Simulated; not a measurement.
`BCC(Cl)Cl` + `[AlH3]` → `[AlH2][CH2]C(Cl)Cl` + BH₃  (formal exchange of groups at a C–B bond)

Calculated with an electronic-structure code (gas phase, PBE0-D4/def2-TZVP geometries, no zero-point term in ΔE). CBS: MP2 limit from def2 TZ/QZ plus the TZ coupled-cluster correction, frozen cores. This one scheme is used for every species. One conformer a species, not always the lowest. Close contacts that the SMILES don't draw, and that count in the energies: Cl···Al 2.53 Å in `[AlH2][CH2]C(Cl)Cl`.

```csv
species,HF/def2-QZVPP energy (Eh)
`BCC(Cl)Cl`,-1022.40020
`[AlH3]`,-243.64927
`[AlH2][CH2]C(Cl)Cl`,-1239.64365
BH₃,-26.40232
```

Q: Work out ΔE.

A: ΔE = (-1239.64365) + (-26.40232) − (-1022.40020) − (-243.64927) = 0.00350 Eh = +2.2 kcal/mol. CCSD(T)/CBS gives -2.0 kcal/mol.

Largest T1 diagnostic among the species: 0.010.

The D4 term adds −1.0 kcal/mol with B3LYP and −0.5 kcal/mol with PBE0; it sums over pairs of atoms, weighted by their polarisabilities, and B3LYP, whose exchange is more repulsive, gets the larger term. In def2-TZVPP, CCSD(T) changes the Hartree–Fock value by −4.2 kcal/mol (the triples alone add −1.0 kcal/mol) and MP2 changes it by −4.9 kcal/mol.

B3LYP here is the variant with VWN-RPA as its local correlation; programs differ in this.

Wall-clock times of runs on species here (4 to 10 atoms): PBE0-D4/def2-TZVPP single point (4 runs), 0.35 to 4 s each; CCSD(T)/def2-TZVPP single point (4 runs), 0.85 s to 2.5 min each. They ran on 2 to 4 threads of Arm Neoverse V1 (where recorded). Some hosts were shared, and the program was a development build.
